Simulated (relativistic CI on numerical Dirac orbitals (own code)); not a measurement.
# Ds LXXXVII: computed level list

Computed by Dirac-Coulomb-Breit CI, KLI orbitals optimised for each configuration, model QED, unscaled Slater integrals (own radial code, finite nucleus).

Configuration list (outside the closed core [Ne]): 3s²3p⁶3d⁶, 3s²3p⁵3d⁷, 3s²3p⁴3d⁸, 3s3p⁶3d⁷, 3p⁶3d⁸, 3s3p⁵3d⁸, 3s²3p⁶3d⁵4s, 3s²3p⁶3d⁵4p, 3s²3p⁴3d⁷4s, 3s²3p⁶3d⁵4d, 3s²3p⁵3d⁶4s, 3s²3p⁶3d⁵4f, 3s²3p⁴3d⁷4p, 3s²3p⁶3d⁴4s², 3s²3p⁵3d⁶4p, 3s²3p⁴3d⁷4d, 3s²3p⁶3d⁴4s4p, 3s3p⁵3d⁷4s, 3s²3p⁶3d⁵5s, 3s²3p⁵3d⁵4s², 3s²3p⁶3d⁵5p, 3s3p⁶3d⁶4s, 3s²3p⁶3d⁵5f, 3s3p⁶3d⁶4p, 3p⁶3d⁷4s, 3s3p⁶3d⁵4s², 3s²3p⁶3d⁵6s, 3p⁶3d⁷4p, 3p⁶3d⁶4s². Levels of other configurations are missing.

The lowest level is 3s²3p⁶3d⁶ ³F4, with 43 % of that term; Hund's rules for 3s²3p⁶3d⁶ give ⁵D with J = 4, of which the calculation keeps J, while another term leads.

```csv
No.,Configuration,Term,J,E (eV),%,Next component (%),Lifetime (s),jj configuration (%)
1,3s²3p⁶3d⁶,³F,4,0.00,43,22 ⁵D,,3d5/2^2 (100)
2,3s²3p⁶3d⁶,³P,2,15.58,34,23 ³D,7.59e+00,3d5/2^2 (100)
3,3s²3p⁶3d⁶,³P,0,52.06,60,32 ¹S,2.74e-02,3d5/2^2 (99)
4,3s²3p⁶3d⁶,⁵D,4,441.69,47,23 ³H,1.09e-09,3d3/2^3 3d5/2^3 (100)
5,3s²3p⁶3d⁶,⁵D,3,443.08,50,32 ³F,9.24e-10,3d3/2^3 3d5/2^3 (100)
6,3s²3p⁶3d⁶,³H,6,450.53,62,38 ¹I,1.12e-05,3d3/2^3 3d5/2^3 (100)
7,3s²3p⁶3d⁶,³G,5,452.51,63,37 ³H,5.18e-09,3d3/2^3 3d5/2^3 (100)
8,3s²3p⁶3d⁶,⁵D,1,452.58,38,32 ³P,7.91e-10,3d3/2^3 3d5/2^3 (100)
9,3s²3p⁶3d⁶,³F,2,467.94,46,29 ³P,1.81e-09,3d3/2^3 3d5/2^3 (100)
10,3s²3p⁶3d⁶,³D,3,469.91,35,24 ¹F,3.56e-09,3d3/2^3 3d5/2^3 (100)
11,3s²3p⁶3d⁶,³P,0,484.03,49,45 ¹S,4.17e-07,3d3/2^3 3d5/2^3 (99)
12,3s²3p⁶3d⁶,¹G,4,494.10,52,25 ³F,1.61e-07,3d3/2^3 3d5/2^3 (100)
13,3s²3p⁶3d⁶,³F,3,497.95,60,34 ¹F,5.03e-09,3d3/2^3 3d5/2^3 (100)
14,3s²3p⁶3d⁶,³P,1,499.15,77,18 ³D,2.21e-09,3d3/2^3 3d5/2^3 (100)
15,3s²3p⁶3d⁶,¹D,2,499.63,34,26 ³P,1.75e-08,3d3/2^3 3d5/2^3 (99)
16,3s²3p⁶3d⁶,⁵D,2,893.57,66,19 ³P,4.86e-10,3d3/2^2 3d5/2^4 (100)
17,3s²3p⁶3d⁶,⁵D,0,897.78,68,29 ¹S,4.30e-10,3d3/2^2 3d5/2^4 (100)
18,3s²3p⁶3d⁶,³H,4,899.26,42,32 ³F,6.54e-10,3d3/2^2 3d5/2^4 (100)
19,3s²3p⁶3d⁶,³H,5,904.99,63,37 ³G,1.05e-09,3d3/2^2 3d5/2^4 (100)
20,3s²3p⁶3d⁶,⁵D,3,905.31,40,18 ³G,6.68e-10,3d3/2^2 3d5/2^4 (100)
21,3s²3p⁶3d⁶,¹I,6,907.41,62,38 ³H,1.96e-09,3d3/2^2 3d5/2^4 (100)
22,3s²3p⁶3d⁶,³F,3,919.81,42,34 ³G,9.44e-10,3d3/2^2 3d5/2^4 (100)
23,3s²3p⁶3d⁶,³D,1,922.21,51,36 ³P,7.75e-10,3d3/2^2 3d5/2^4 (100)
24,3s²3p⁶3d⁶,¹G,4,922.33,47,42 ³G,1.44e-09,3d3/2^2 3d5/2^4 (100)
25,3s²3p⁶3d⁶,³F,2,927.33,35,30 ³P,1.24e-09,3d3/2^2 3d5/2^4 (100)
26,3s²3p⁶3d⁶,³F,2,949.14,62,23 ³P,7.90e-10,3d3/2^2 3d5/2^4 (100)
27,3s²3p⁶3d⁶,³F,4,956.93,63,32 ¹G,1.33e-09,3d3/2^2 3d5/2^4 (100)
28,3s²3p⁶3d⁶,¹D,2,985.27,68,15 ³P,1.67e-09,3d3/2^2 3d5/2^4 (100)
29,3s²3p⁵3d⁷,⁵G°,6,995.88,53,40 ³H°,1.18e-11,3p3/2^3 3d5/2^3 (100)
30,3s²3p⁵3d⁷,³G°,5,1013.15,46,33 ⁵F°,5.43e-13,3p3/2^3 3d5/2^3 (100)
```

Energies count from the lowest computed level; ° marks odd parity; lifetimes are radiative, by E1, M1, E2, M2 decay to levels of this space only. Filled j subshells are mostly left out of the jj labels.

The mean weight of the leading LS term, summed over parents, in these 30 levels is 52 %, and that of the leading jj configuration (from the same eigenvectors) 100 %, so jj coupling describes them better and the LS labels are nominal.

At this charge energies of transitions that change n are usually good to better than 1 %, and those within a shell (Δn = 0) to a few per cent.

LS names give the leading component of a level, which can be under half, so a name can repeat, a term be missing and a line seem to break the LS rules.

Timing: the run behind this took 10 s on one thread (processor not recorded).
